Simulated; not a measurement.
S XV, configuration [He].

All-electron calculation, scalar-relativistic Kohn-Sham, PBEsol, spin-polarised, spherical densities, finite nucleus; Fermi nuclear charge, rms radius 3.2611 fm. Program: a radial shooting solver on a logarithmic mesh with Libxc functionals.

Energy parts (eV):
| part | energy |
|---|---|
| total | -6704.628 |
| kinetic | 6747.789 |
| electron-nucleus | -13734.140 |
| Hartree | 533.638 |
| exchange-correlation | -251.914 |

Orbitals (lengths in bohr, moments of r in powers of bohr; r(max) is where P^2 peaks):
orbital  occ.  eigenvalue (eV)   r(max)
1s          2        -3122.059  0.06309

The highest occupied level is 1s at -3122.1 eV. The electron density at the nucleus is 2761 e/bohr^3 (large components only).

The calculation behind this needed 0.05 s on one thread (processor not recorded).
